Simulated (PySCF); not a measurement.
These compounds are isomers of formula C₄H₉NO₂Si.

A. SMILES [H]/N=C\[SiH]1OCCCO1
B. `N(=C)C(=C)O[SiH2]OC`
C. SMILES CO[SiH2]/N=C(/C)C=O

Spectrum 1. $^{1}$H NMR (300 MHz, computed): δ 13.26 (br s, 1H), 8.91 (d, 1H), 4.88 (m, 1H), 4.64 (m, 2H), 4.42 (m, 2H), 2.28 (m, 1H), 1.44 (m, 1H). $^{13}$C{$^{1}$H} NMR (computed): δ 190.5 (CH), 68.0 (CH2), 35.4 (CH2).

Spectrum 2. $^{1}$H NMR (300 MHz, computed): δ 9.26 (s, 1H), 5.00 (s, 2H), 4.06 (s, 3H), 2.65 (s, 3H). $^{13}$C{$^{1}$H} NMR (computed): δ 187.1 (CH), 173.6 (C), 52.1 (CH3), 29.5 (CH3).

Spectrum 3. $^{1}$H NMR (300 MHz, computed): δ 7.79 (d, 1H), 7.06 (d, 1H), 4.91 (s, 2H), 3.92 (m, 1H), 3.87 (m, 1H), 3.73 (s, 3H). $^{13}$C{$^{1}$H} NMR (computed): δ 169.7 (C), 153.7 (CH2), 79.3 (CH2), 50.4 (CH3).

[PySCF 2.14: structure optimised with GFN2-xTB; shieldings: GIAO PBE0/pcSseg-1; one computed conformer; gas phase; fast rotation and ring inversion assumed for equivalent nuclei; no relativistic terms]

Chemical shifts δ = σref − σ; $^{1}$H (σ = 31.72 ppm) and $^{13}$C (σ = 186.93 ppm) vs TMS, all at this level. Where no couplings were computed, multiplicities follow the n + 1 count of equivalent neighbours, and m marks all less simple cases (inequivalent or close neighbours, rings, F or P nearby). Shifts are as computed. Against solution values, carbons near 30 ppm lie about +3 ppm off and those near 130 ppm about +5 ppm. Of 1309 compounds with measured shifts, 239 miss one by over three times the rms of a fit or turn the order of signals round; such compounds aren't used in these exercises. OH and NH positions are gas-phase values without hydrogen bonding to other molecules.

Match each spectrum to its structure.

## Answers

1–A, 2–C, 3–B.

- Spectrum 1 (A): 3 $^{13}$C signals; δC 68.0 is an sp3 CH2 bonded to O; δC 35.4 is an sp3 CH2 in a ring.
- Spectrum 2 (C): 4 $^{13}$C signals; δC 187.1 is an aldehyde carbonyl carbon; δC 52.1 is a methyl carbon bonded to O.
- Spectrum 3 (B): 4 $^{13}$C signals; δC 169.7 is an alkene carbon bearing oxygen; δC 79.3 is a β carbon of an enol-ether or enamine type C=C.

Timing: 3 timed runs behind this (PBE0/pcSseg-1 NMR shielding; inputs of 17 atoms) took 51 s to 1.8 min of wall time each, on one thread of Arm Neoverse N1 or Intel Xeon at 2.5 GHz. The hosts were shared, so the times are rough.
